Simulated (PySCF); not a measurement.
## Magnetic susceptibility: `N#[N]->[Fe](<-[C-]#[O+])(<-[C-]#[O+])(<-[C-]#[O+])<-[C-]#[O+]`, C4FeN2O4

Geometry:
```json
{"atom": "Fe1", "x (Å)": "-0.001", "y (Å)": "0.000", "z (Å)": "0.065"}
{"atom": "N2", "x (Å)": "0.003", "y (Å)": "-0.009", "z (Å)": "1.790"}
{"atom": "N3", "x (Å)": "0.007", "y (Å)": "-0.011", "z (Å)": "2.902"}
{"atom": "C4", "x (Å)": "-0.006", "y (Å)": "0.009", "z (Å)": "-1.704"}
{"atom": "O5", "x (Å)": "-0.010", "y (Å)": "0.014", "z (Å)": "-2.846"}
{"atom": "C6", "x (Å)": "1.815", "y (Å)": "0.013", "z (Å)": "0.008"}
{"atom": "O7", "x (Å)": "2.954", "y (Å)": "0.021", "z (Å)": "-0.076"}
{"atom": "C8", "x (Å)": "-0.920", "y (Å)": "1.566", "z (Å)": "0.019"}
{"atom": "O9", "x (Å)": "-1.494", "y (Å)": "2.550", "z (Å)": "-0.061"}
{"atom": "C10", "x (Å)": "-0.895", "y (Å)": "-1.581", "z (Å)": "-0.001"}
{"atom": "O11", "x (Å)": "-1.454", "y (Å)": "-2.572", "z (Å)": "-0.096"}
```

The calculation used PySCF, GIAO KT3/def2-SVP (def2-TZVP on Fe) magnetisability, rotational g tensor and spin-rotation constants, non-relativistic, gas phase. Geometry: GFN2-xTB.

**Question.** How diamagnetic is it, and how anisotropic?

**Answer.** Isotropic -1133 × 10⁻³⁰ J/T², or -68.2 × 10⁻⁶ cm³/mol; principal values -1244, -1078, -1077 × 10⁻³⁰ J/T², anisotropy 166 × 10⁻³⁰ J/T² (root of half the summed squared differences of the principal values). The susceptibility is in cgs units.

**Question.** Split it along the inertial axes a, b, c into diamagnetic and paramagnetic parts about the centre of mass, with the quadrupole moment.

**Answer.** 
```csv
axis,χ (10⁻⁶ cm³/mol),diamagnetic (10⁻⁶ cm³/mol),paramagnetic (10⁻⁶ cm³/mol),summed x² of all electrons (Å²),quadrupole Θ (D Å)
a,-74.9,-1262.9,1188.0,178.2,+0.30
b,-64.9,-1387.6,1322.7,148.8,-0.15
c,-64.9,-1387.6,1322.7,148.8,-0.15
```
Anisotropies 2χaa − χbb − χcc = -20.0 and 2χbb − χaa − χcc = +10.0 × 10⁻⁶ cm³/mol. Θ is traceless in Buckingham's convention.

**Question.** And the rotational g tensor?

**Answer.** 
| axis | rotational constant (GHz) | g | nuclear part | electronic part |
| --- | --- | --- | --- | --- |
| a | 0.9400 | -0.0209 | 0.5038 | -0.5247 |
| b | 0.8478 | -0.0227 | 0.5041 | -0.5268 |
| c | 0.8464 | -0.0227 | 0.5033 | -0.5260 |

Prolate top; isotopes 12C, 56Fe, 14N, 16O; no vibrational averaging.

The PySCF run behind this (11 atoms in its input) needed 68 s on one thread of Intel Xeon 6975P-C, with a peak memory of 1.1 GiB. The host was shared, so the time is rough.
